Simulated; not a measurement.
Species: Es38+. Configuration: [Kr] 4d10 4f14 5s1 (the NIST ground configuration).

Calculated with a radial shooting solver on a logarithmic mesh with Libxc functionals: scalar-relativistic Kohn-Sham, LDA (Slater exchange, VWN5 correlation), spin-polarised, spherical densities, finite nucleus; open shells are filled with parallel spins first (spin-orbit coupling, left out, can overturn this in heavy ions); Fermi nuclear charge, rms radius 5.85 fm (estimated from 0.836 A^(1/3) + 0.57 fm).

Energy parts (eV):
part                       energy
total                  -899344.77
kinetic                1096141.43
electron-nucleus      -2229453.92
Hartree                 246809.56
exchange-correlation    -12841.84

Orbitals (lengths in bohr, moments of r in powers of bohr; r(90%) holds 90 % of the orbital's charge):
orbital  occ.  eigenvalue (eV)  r(90%)  <1/r>
1s up       1        -140202.8  0.0228  140.7
1s down     1        -140202.2  0.0228  140.7
2s up       1        -28026.24  0.0802  33.24
2s down     1        -28025.87  0.0802  33.24
2p up       3        -22895.73  0.0798  26.56
2p down     3        -22895.38  0.0798  26.56
3s up       1        -8165.960   0.194  12.18
3s down     1        -8165.606   0.194  12.18
3p up       3        -6763.259   0.206  10.33
3p down     3        -6762.908   0.206  10.33
3d up       5        -5683.439   0.194  9.501
3d down     5        -5683.095   0.194  9.501
4s up       1        -3044.599   0.401  5.401
4s down     1        -3043.995   0.401  5.401
4p up       3        -2580.347   0.438  4.674
4p down     3        -2579.597   0.438  4.676
4d up       5        -2164.591   0.458  4.246
4d down     5        -2163.714   0.458  4.249
4f up       7        -1747.337   0.451  3.937
4f down     7        -1746.483   0.450  3.940
5s up       1        -1521.888   0.734  2.756
5s down     0        -1517.975   0.734  2.760
5p up       0        -1343.976   0.798  2.461
5p down     0        -1339.780   0.798  2.463
6s up       0        -921.4891    1.17  1.696
6s down     0        -919.0585    1.17  1.691

The highest occupied level is 5s up at -1521.9 eV. The electron density at the nucleus is 1.249e+07 e/bohr^3 (large components only). Summed over all electrons, <r^2> = 4.032 bohr^2, which gives a Langevin (diamagnetic) susceptibility term of -3.19 x 10^-6 cm^3/mol.

Cost: the calculation behind this took 0.24 s on one thread (processor not recorded).
